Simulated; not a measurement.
Reactions of CH7BOSSi, SMILES `BO[SiH2]SC`.

Gas-phase electronic energies from the program, PBE0-D4/def2-TZVP geometries. CBS: MP2 limit from def2 TZ/QZ plus the TZ coupled-cluster correction, frozen cores. One conformer a species, not always the lowest. Close contacts that the SMILES don't draw, and that count in the energies: H···B 1.31 Å in `B[Si](B)(C)[SiH3]`.

Q: Order these by ΔE at CCSD(T)/CBS, lowest first. (Estimate.)
A. `BO[SiH2]SC` + `[BH2][AlH][OH]` → `B[O][AlH][BH2]` + `CS[SiH2]O`
B. `BO[SiH2]SC` + `NC(=O)[SiH2]Cl` → `CNC(=O)[SiH2]Cl` + `BO[SiH2]S`
C. `BO[SiH2]SC` + `B[SiH](C)[SiH3]` → `B[Si](B)(C)[SiH3]` + `CS[SiH2]O`
D. `BO[SiH2]SC` + silanol → `CO[SiH3]` + `BO[SiH2]S`
E. `BO[SiH2]SC` + `N=C(F)S` → `B/N=C(/F)S` + `CS[SiH2]O`

A: A (-1.6 kcal/mol), B (+1.6 kcal/mol), E (+5.5 kcal/mol), D (+10.4 kcal/mol), C (+27.3 kcal/mol).

Largest T1 diagnostic: 0.015, for `NC(=O)[SiH2]Cl`.

Wall times of runs on species here: PBE0-D4/def2-TZVP vibrational analysis (10 runs), 22 s to 3.2 min each. They ran on 2 to 4 threads of various Arm Neoverse and Intel Xeon processors (where recorded). Some shared hosts; development build.
